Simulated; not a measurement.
`C[SiH2]C1C=N1` + `CBNC` → `CBN[SiH2]C` + `CC1C=N1`  (formal exchange of groups at the Si–C bond)

Isolated molecules relaxed with PBE0-D4/def2-TZVP; ΔE leaves out vibrations. CBS: MP2 limit from def2 TZ/QZ plus the TZ coupled-cluster correction, frozen cores. One conformer a species, not always the lowest.

| species | CCSD/CBS(def2) energy (Eh) |
| --- | --- |
| `C[SiH2]C1C=N1` | -462.03381 |
| `CBNC` | -160.43447 |
| `CBN[SiH2]C` | -450.75373 |
| `CC1C=N1` | -171.75121 |

**Question.** Work out ΔE.

**Answer.** ΔE = (-450.75373) + (-171.75121) − (-462.03381) − (-160.43447) = -0.03666 Eh = -96.3 kJ/mol. CCSD(T)/CBS gives -94.5 kJ/mol.

Largest T1 diagnostic among the species: 0.012.

From r2SCAN to r2SCAN0 (25 % exact exchange), in def2-TZVPP and without D4, ΔE moves by −3.7 kJ/mol. Leaving LDA and LC-ωPBE aside and taking each functional with its dispersion term where it has one, the values, not all of them listed here, spread over 14.7 kJ/mol, from BHLYP-D4 to PBE-D4. LDA lies −5.6 kJ/mol from PBE without D4. At CCSD(T), def2-SVP lies +9.7 kJ/mol from the extrapolated value and def2-TZVPP +1.2 kJ/mol.

Wall-clock times of runs on species here (9 to 15 atoms): LC-wPBE/def2-TZVPP single point (3 runs), 2.3 to 2.8 s each; PBE0-D4/def2-TZVP vibrational analysis (4 runs), 97 s to 3.6 min each. They ran on 2 to 4 threads of Arm Neoverse V1 or Arm Neoverse V2 (where recorded). Some hosts were shared, and the program was a development build.
